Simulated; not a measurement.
Values are calculated unless marked as measured or tabulated.
Task: Md+, configuration [Rn] 5f13 7s1 (the NIST ground configuration). Code: a radial shooting solver on a logarithmic mesh with Libxc functionals. Model: Dirac Kohn-Sham, LDA (Slater exchange, Perdew-Wang correlation), spin-unpolarised, spherical densities, finite nucleus; open shells are shared between the two j in proportion to 2j + 1; Fermi nuclear charge, rms radius 5.89 fm (estimated from 0.836 A^(1/3) + 0.57 fm). Some entries of the table are withheld. Estimate them.

orbital     occ.  eigenvalue (hartree)  r(max) (bohr)
1s1/2          2             -5353.171       0.006785
2s1/2          2             -1037.383        0.04186
2p1/2          2             -1005.608        0.02892
2p3/2          4             -779.5319        0.03910
3s1/2          2             -269.5001         0.1189
3p1/2          2                   (1)         0.1092
3p3/2          4                   (2)         0.1292
3d3/2          4                   (3)        0.09853
3d5/2          6                   (4)         0.1037
4s1/2          2             -72.29781         0.2635
4p1/2          2                   (5)            (6)
4p3/2          4                   (7)            (8)
4d3/2          4             -39.58250         0.2825
4d5/2          6             -37.01296         0.2928
4f5/2          6             -22.32885         0.2435
4f7/2          8             -21.61057         0.2480
5s1/2          2             -16.84037         0.5342
5p1/2          2             -13.90195         0.5440
5p3/2          4             -10.07565         0.6191
5d3/2          4                   (9)         0.6536
5d5/2          6                  (10)         0.6771
6s1/2          2              -2.52185          1.120
6p1/2          2              -1.64593          1.212
6p3/2          4              -1.07139          1.440
5f5/2    5.57143              -0.50065         0.7976
5f7/2    7.42857              -0.42162         0.8153
7s1/2          1                  (11)          2.964
6d3/2          0              -0.25205          2.125
7p1/2          0              -0.23014          3.662
6d5/2          0              -0.22879          2.296
7p3/2          0              -0.18392          4.377

Result: 
(1) 3p1/2 eigenvalue (hartree): -254.5187
(2) 3p3/2 eigenvalue (hartree): -201.1757
(3) 3d3/2 eigenvalue (hartree): -177.4754
(4) 3d5/2 eigenvalue (hartree): -167.2981
(5) 4p1/2 eigenvalue (hartree): -65.26780
(6) 4p1/2 r(max) (bohr): 0.2583
(7) 4p3/2 eigenvalue (hartree): -50.71334
(8) 4p3/2 r(max) (bohr): 0.2961
(9) 5d3/2 eigenvalue (hartree): -5.77036
(10) 5d5/2 eigenvalue (hartree): -5.20707
(11) 7s1/2 eigenvalue (hartree): -0.36709

Timing: the run behind this took 0.24 s of wall time on one thread (processor not recorded).
